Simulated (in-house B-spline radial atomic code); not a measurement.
Orbital energies and mean radii along the 24-electron series, configuration 1s2 2s2 2p6 3s2 3p6 3d3/2(4) 3d5/2(2). The effective charge is n√(-2ε), a non-relativistic measure. Computed with a B-spline radial code for spherical atoms: Dirac-Hartree-Fock, jj configuration that fills j = l - 1/2 first, finite nuclei.

```tsv
ion	Z	energy of 2p1/2 (Eh)	mean radius of 2p1/2 (bohr)	energy of 3d5/2 (Eh)	mean radius of 3d5/2 (bohr)	effective charge of 2p1/2
Hf48+	72	-500.57	0.065891	-156.07	0.17878	63.282
Ta49+	73	-518.87	0.064647	-162.06	0.17571	64.428
W50+	74	-537.58	0.063433	-168.17	0.17275	65.579
Re51+	75	-556.73	0.062249	-174.39	0.16989	66.737
Os52+	76	-576.31	0.061094	-180.72	0.16712	67.9
Ir53+	77	-596.34	0.059966	-187.16	0.16444	69.07
Pt54+	78	-616.81	0.058864	-193.72	0.16184	70.246
Au55+	79	-637.75	0.057786	-200.38	0.15932	71.429
Hg56+	80	-659.17	0.056733	-207.16	0.15688	72.618
Tl57+	81	-681.06	0.055702	-214.06	0.1545	73.814
Pb58+	82	-703.45	0.054693	-221.06	0.1522	75.017
Bi59+	83	-726.33	0.053705	-228.18	0.14997	76.228
Po60+	84	-749.74	0.052737	-235.4	0.1478	77.446
At61+	85	?	?	?	?	?
Rn62+	86	?	?	?	?	?
Fr63+	87	-823.15	0.049945	-257.77	0.14164	81.149
Ra64+	88	?	?	?	?	?
Ac65+	89	-874.89	0.04817	-273.24	0.1378	83.661
Th66+	90	-901.65	0.047306	-281.14	0.13596	84.93
Pa67+	91	-929.02	0.046456	-289.16	0.13416	86.21
```

Q: Fill in the row of At61+.

A: energy of 2p1/2 (Eh): -773.66; mean radius of 2p1/2 (bohr): 0.051788; energy of 3d5/2 (Eh): -242.75; mean radius of 3d5/2 (bohr): 0.14568; effective charge of 2p1/2: 78.672.

Q: Fill in the row of Rn62+.

A: energy of 2p1/2 (Eh): -798.13; mean radius of 2p1/2 (bohr): 0.050858; energy of 3d5/2 (Eh): -250.2; mean radius of 3d5/2 (bohr): 0.14363; effective charge of 2p1/2: 79.906.

Q: Fill in the row of Ra64+.

A: energy of 2p1/2 (Eh): -848.73; mean radius of 2p1/2 (bohr): 0.049049; energy of 3d5/2 (Eh): -265.45; mean radius of 3d5/2 (bohr): 0.13969; effective charge of 2p1/2: 82.4.

Q: How does the screening of 2p1/2 change?

A: Z less the effective charge goes from 8.72 at Z = 72 to 4.79 at Z = 91; as the effective charge is taken from the energy by the non-relativistic formula, relativistic binding enters this too.

Time and hardware: 20 timed runs behind this needed 0.24 to 0.75 s of wall time each (median 0.38 s), on one thread (processor not recorded).
